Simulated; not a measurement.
# Molecular dynamics of C₂H₉BO

The input (input.yaml):

```yaml
crystal:
  periodic: [false, false, false]
  atoms:
    - { symbol: B, position_ang: [-0.1542, 0.0258, -0.1616] }
    - { symbol: H, position_ang: [-0.869, 0.5033, -1.4077] }
    - { symbol: C, position_ang: [1.0375, 1.0061, 0.2243] }
    - { symbol: C, position_ang: [-1.1639, -0.5445, 0.922] }
    - { symbol: H, position_ang: [-0.3488, -0.3102, -1.6039] }
    - { symbol: O, position_ang: [0.3997, -1.268, -1.1993] }
    - { symbol: H, position_ang: [0.6577, 1.9435, 0.6261] }
    - { symbol: H, position_ang: [1.6672, 0.5689, 0.9984] }
    - { symbol: H, position_ang: [1.6846, 1.2586, -0.6151] }
    - { symbol: H, position_ang: [-1.7002, 0.2543, 1.4289] }
    - { symbol: H, position_ang: [-0.634, -1.1063, 1.6877] }
    - { symbol: H, position_ang: [-1.902, -1.2143, 0.4888] }
    - { symbol: H, position_ang: [1.3255, -1.1172, -1.3886] }
magnetization:
  spin_polarized: true
basis:
  gaussian: { orbitals: "6-31G*" }
hamiltonian:
  xc: r2scanh
md:
  timestep: 0.5
  n_steps: 150
  ensemble: nve
  temperature: 300.0
  initial_velocities: maxwell_boltzmann
  seed: 682539
```

Command:

```bash
$ dft run input.yaml --threads 2 --pin off --max-ram 3072MiB --backend cpu --events-out ev --progress --plain --runs-dir out
```

It starts from a rough guess of a transition structure, not a stationary point.

Output, in part (one step line in 6, the closing report, with atoms numbered from 0):

```
md step     0: t =     0.00 fs  T =   300.0 K  F+E_penalty+E_count = -4939.62338198 eV  E_kin = 0.426558 eV  conserved = -4939.19682398 eV  (28 SCF iters)
md step     6: t =     3.00 fs  T =   287.4 K  F+E_penalty+E_count = -4939.60173378 eV  E_kin = 0.408639 eV  conserved = -4939.19309456 eV  (30 SCF iters)
md step    12: t =     6.00 fs  T =   528.8 K  F+E_penalty+E_count = -4939.94969138 eV  E_kin = 0.751865 eV  conserved = -4939.19782628 eV  (27 SCF iters)
md step    18: t =     9.00 fs  T =   461.1 K  F+E_penalty+E_count = -4939.84865966 eV  E_kin = 0.655562 eV  conserved = -4939.19309777 eV  (26 SCF iters)
md step    24: t =    12.00 fs  T =   636.3 K  F+E_penalty+E_count = -4940.10088359 eV  E_kin = 0.904714 eV  conserved = -4939.19616928 eV  (29 SCF iters)
md step    30: t =    15.00 fs  T =   692.7 K  F+E_penalty+E_count = -4940.18108871 eV  E_kin = 0.984944 eV  conserved = -4939.19614505 eV  (30 SCF iters)
md step    36: t =    18.00 fs  T =   747.2 K  F+E_penalty+E_count = -4940.25623757 eV  E_kin = 1.062475 eV  conserved = -4939.19376209 eV  (28 SCF iters)
md step    42: t =    21.00 fs  T =   707.2 K  F+E_penalty+E_count = -4940.20246674 eV  E_kin = 1.005584 eV  conserved = -4939.19688239 eV  (26 SCF iters)
md step    48: t =    24.00 fs  T =   582.0 K  F+E_penalty+E_count = -4940.02262747 eV  E_kin = 0.827526 eV  conserved = -4939.19510109 eV  (27 SCF iters)
md step    54: t =    27.00 fs  T =   576.9 K  F+E_penalty+E_count = -4940.01399081 eV  E_kin = 0.820297 eV  conserved = -4939.19369383 eV  (26 SCF iters)
md step    60: t =    30.00 fs  T =   509.7 K  F+E_penalty+E_count = -4939.91801486 eV  E_kin = 0.724660 eV  conserved = -4939.19335462 eV  (27 SCF iters)
md step    66: t =    33.00 fs  T =   787.7 K  F+E_penalty+E_count = -4940.31901495 eV  E_kin = 1.120045 eV  conserved = -4939.19896968 eV  (26 SCF iters)
md step    72: t =    36.00 fs  T =   595.9 K  F+E_penalty+E_count = -4940.03904927 eV  E_kin = 0.847220 eV  conserved = -4939.19182960 eV  (27 SCF iters)
md step    78: t =    39.00 fs  T =   663.5 K  F+E_penalty+E_count = -4940.14050109 eV  E_kin = 0.943407 eV  conserved = -4939.19709445 eV  (27 SCF iters)
md step    84: t =    42.00 fs  T =   548.6 K  F+E_penalty+E_count = -4939.97492016 eV  E_kin = 0.780051 eV  conserved = -4939.19486955 eV  (27 SCF iters)
md step    90: t =    45.00 fs  T =   621.1 K  F+E_penalty+E_count = -4940.07669504 eV  E_kin = 0.883054 eV  conserved = -4939.19364125 eV  (29 SCF iters)
md step    96: t =    48.00 fs  T =   560.8 K  F+E_penalty+E_count = -4939.99294279 eV  E_kin = 0.797445 eV  conserved = -4939.19549745 eV  (27 SCF iters)
md step   102: t =    51.00 fs  T =   617.4 K  F+E_penalty+E_count = -4940.07474341 eV  E_kin = 0.877845 eV  conserved = -4939.19689851 eV  (27 SCF iters)
md step   108: t =    54.00 fs  T =   493.7 K  F+E_penalty+E_count = -4939.89585425 eV  E_kin = 0.702042 eV  conserved = -4939.19381199 eV  (28 SCF iters)
md step   114: t =    57.00 fs  T =   386.4 K  F+E_penalty+E_count = -4939.74440177 eV  E_kin = 0.549385 eV  conserved = -4939.19501676 eV  (27 SCF iters)
md step   120: t =    60.00 fs  T =   401.4 K  F+E_penalty+E_count = -4939.76689954 eV  E_kin = 0.570681 eV  conserved = -4939.19621818 eV  (28 SCF iters)
md step   126: t =    63.00 fs  T =   408.8 K  F+E_penalty+E_count = -4939.77410762 eV  E_kin = 0.581228 eV  conserved = -4939.19287934 eV  (27 SCF iters)
md step   132: t =    66.00 fs  T =   568.2 K  F+E_penalty+E_count = -4940.00485176 eV  E_kin = 0.807940 eV  conserved = -4939.19691175 eV  (27 SCF iters)
md step   138: t =    69.00 fs  T =   497.9 K  F+E_penalty+E_count = -4939.90373019 eV  E_kin = 0.707996 eV  conserved = -4939.19573451 eV  (26 SCF iters)
md step   144: t =    72.00 fs  T =   519.0 K  F+E_penalty+E_count = -4939.93235344 eV  E_kin = 0.737916 eV  conserved = -4939.19443744 eV  (27 SCF iters)
md step   150: t =    75.00 fs  T =   529.6 K  F+E_penalty+E_count = -4939.94796485 eV  E_kin = 0.752992 eV  conserved = -4939.19497276 eV  (28 SCF iters)
Total energy: -4939.94797141 eV, -181.5397395323 hartree
Atom 0 at    -0.425307     0.444757    -0.015307 Å, force     1.146759     0.036006     0.361989 eV/Å
Atom 1 at    -1.072840     1.138892    -0.596510 Å, force    -1.429929     1.480763    -1.975274 eV/Å
Atom 2 at     1.035387     0.936820     0.231312 Å, force    -0.591084     0.475059     1.569070 eV/Å
Atom 3 at    -1.181068    -0.522713     0.890060 Å, force     0.592373    -0.298318     0.205676 eV/Å
Atom 4 at     0.675033    -1.634278    -0.402819 Å, force     0.172957     0.656525    -2.486841 eV/Å
Atom 5 at     0.538367    -1.454650    -1.398256 Å, force    -0.637965    -0.698513     1.953075 eV/Å
Atom 6 at     0.828617     1.680488     1.059841 Å, force     0.074756    -0.086549    -0.801174 eV/Å
Atom 7 at     1.638108     0.244732     0.795727 Å, force     0.790792    -0.640536    -0.086822 eV/Å
Atom 8 at     1.594612     1.461190    -0.538040 Å, force     0.036024     0.026054    -0.162101 eV/Å
Atom 9 at    -1.640784     0.032831     1.683686 Å, force    -0.563301     0.593170     0.540695 eV/Å
Atom 10 at    -0.479622    -1.147593     1.376534 Å, force     0.758391    -1.252419     0.916307 eV/Å
Atom 11 at    -1.924860    -1.132286     0.428512 Å, force    -0.718543    -0.367671    -0.515025 eV/Å
Atom 12 at     1.198957    -0.827934    -1.706335 Å, force     0.368770     0.076430     0.480426 eV/Å
Dipole moment:     0.330135     0.044753     0.222201 e Å
```

All steps were run. The conserved energy stayed within 0.41 meV per atom of its start (net change 0.14 meV per atom), so the integration is sound. The kinetic energy rose, since the run started high on the potential surface and went downhill. It ends in pieces (C2H7B + H2O), so much of that is their flight and rotation, not heat. A run of 0.075 ps of so small a system gives no equilibrium averages. The orbitals stay closed-shell, which can raise the energy where a bond breaks towards radicals; this wasn't checked here.

The planned step would form B1–O6, H2–H5 and break B1–H2, H5–O6. These pairs go: B1–O6 1.75 → 2.54 Å, H2–H5 0.99 → 3.28 Å, B1–H2 1.51 → 1.11 Å, H5–O6 1.28 → 1.02 Å. In the last frame they stand as before the step (other bonds may differ from the relaxed reactants and products). It ends as C2H7B + H2O. Pairs count as bonded within 1.25 times the sum of covalent radii (0.12 Å more for H–H).

Last frame:

```xyz
13
Properties=species:S:1:pos:R:3
B -0.425 0.445 -0.015
H -1.073 1.139 -0.597
C 1.035 0.937 0.231
C -1.181 -0.523 0.890
H 0.675 -1.634 -0.403
O 0.538 -1.455 -1.398
H 0.829 1.681 1.060
H 1.638 0.245 0.796
H 1.595 1.461 -0.538
H -1.641 0.033 1.684
H -0.480 -1.148 1.377
H -1.925 -1.132 0.428
H 1.199 -0.828 -1.706
```

The run took 17 min on 2 threads of Arm Neoverse N1, with other jobs on the host, peak memory 0.26 GiB.
